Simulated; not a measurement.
Values are calculated unless marked as measured or tabulated.
All-electron atom: No+ in [Rn] 5f14 7s1.

Level of theory: scalar-relativistic Kohn-Sham, Slater X-alpha with alpha = 0.713, spin-polarised, spherical densities, point nucleus; open shells are filled with parallel spins first (spin-orbit coupling, left out, can overturn this in heavy ions) (a radial shooting solver on a logarithmic mesh with Libxc functionals).

Energy parts (eV):
part                   energy
total              -995984.50
kinetic            1239467.90
electron-nucleus  -2584317.63
Hartree             364702.42
exchange            -15837.20

Orbitals (lengths in bohr, moments of r in powers of bohr):
orbital  occ.  eigenvalue (eV)       <r^4>      <r>   <1/r>
1s up       1        -150458.2   1.094e-07  0.01157   151.3
1s down     1        -150458.2   1.094e-07  0.01157   151.3
2s up       1        -29330.11  0.00001418  0.04857   35.67
2s down     1        -29330.11  0.00001418  0.04857   35.67
2p up       3        -23280.52  0.00001472  0.04691   27.63
2p down     3        -23280.52  0.00001472  0.04691   27.63
3s up       1        -7643.668   0.0004998   0.1258   12.96
3s down     1        -7643.672   0.0004998   0.1258   12.96
3p up       3        -6005.163   0.0006580   0.1328   10.75
3p down     3        -6005.167   0.0006580   0.1328   10.75
3d up       5        -4822.494   0.0005166   0.1216   9.837
3d down     5        -4822.498   0.0005166   0.1216   9.837
4s up       1        -2061.355    0.009610   0.2697   5.678
4s down     1        -2061.355    0.009610   0.2697   5.678
4p up       3        -1529.318     0.01430   0.2959   4.815
4p down     3        -1529.317     0.01430   0.2959   4.815
4d up       5        -1078.663     0.01747   0.3055   4.340
4d down     5        -1078.662     0.01747   0.3055   4.340
4f up       7        -628.4744     0.01728   0.2942   4.001
4f down     7        -628.4760     0.01728   0.2942   4.001
5s up       1        -481.5385      0.1524   0.5438   2.644
5s down     1        -481.5520      0.1524   0.5438   2.644
5p up       3        -309.4657      0.2653   0.6203   2.223
5p down     3        -309.4812      0.2653   0.6203   2.223
5d up       5        -153.4309      0.5073   0.7150   1.869
5d down     5        -153.4434      0.5072   0.7150   1.869
5f up       7         -12.5211       4.736    1.055   1.283
5f down     7         -12.4646       4.248    1.045   1.289
6s up       1         -70.8485       3.802    1.202   1.109
6s down     1         -70.8135       3.771    1.200   1.110
6p up       3         -32.3398       11.97    1.564  0.8271
6p down     3         -32.1274       11.38    1.552  0.8328
7s up       1         -10.0260       250.9    3.391  0.3656
7s down     0          -8.3604       253.1    3.352  0.3741

The highest occupied level is 7s up at -10.026 eV. Summed over all electrons, <r^2> = 64.48 bohr^2, which gives a Langevin (diamagnetic) susceptibility term of -51.1 x 10^-6 cm^3/mol. For comparison, the ionisation energy in NIST's Atomic Spectra Database is 12.93 eV (theoretical). In exact Kohn-Sham theory the highest level is minus the ionisation energy, but local and semilocal functionals leave it too shallow, through self-interaction and a potential that decays too fast; potentials with the right tail come closer.

Cost: the run behind this took 0.5 s of wall time on one thread (processor not recorded).
